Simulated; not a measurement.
Reaction (ligand exchange at a B–C bond): `B[CH2][GeH2][F]` + `OC(F)Cl` → `BOC(F)Cl` + `[CH3][GeH2][F]`

Isolated molecules relaxed with PBE0-D4/def2-TZVP; ΔE leaves out vibrations. CCSD(T)/CBS is the MP2 limit (def2-TZVPP, def2-QZVPP) plus CCSD(T) − MP2 in def2-TZVPP, frozen cores. Functionals use def2-TZVPP. B3LYP here is the variant with VWN-RPA as its local correlation; programs differ in this. For Ge outer-core shells are correlated without core-valence functions, which leaves a few kJ/mol of doubt a bond. Scalar relativity is left out up to krypton. Each species was taken in one conformer, which may not be the lowest.

CCSD(T)/CBS gives -107.4 kJ/mol.

Q: Another level gave -107.5 kJ/mol. Which?
A. PBE0/def2-TZVPP
B. ωB97M-V/def2-TZVPP
C. HF/def2-TZVPP
D. B3LYP/def2-TZVPP

A: B. ωB97M-V -107.5, PBE0 -102.3, B3LYP -111.5, HF/def2-TZVPP -116.7 kJ/mol.

Largest T1 diagnostic among the species: 0.013.

In def2-TZVPP, CCSD(T) changes the Hartree–Fock value by +6.6 kJ/mol (the triples alone add +0.5 kJ/mol) and MP2 changes it by +7.6 kJ/mol.

CCSD(T)/CBS has its own doubt, a few kJ/mol and more with outer-core shells, so smaller differences from it don't rank the levels.

Wall-clock times of runs on species here (6 to 10 atoms): PBE0-D4/def2-TZVPP single point (4 runs), 1.7 to 4 s each on 2 to 4 threads; PBE0-D4/def2-TZVP vibrational analysis (3 runs), 47 s to 2.7 min each on 2 threads. They ran on various Arm Neoverse and Intel Xeon processors (where recorded). Some hosts were shared, and the program was a development build.
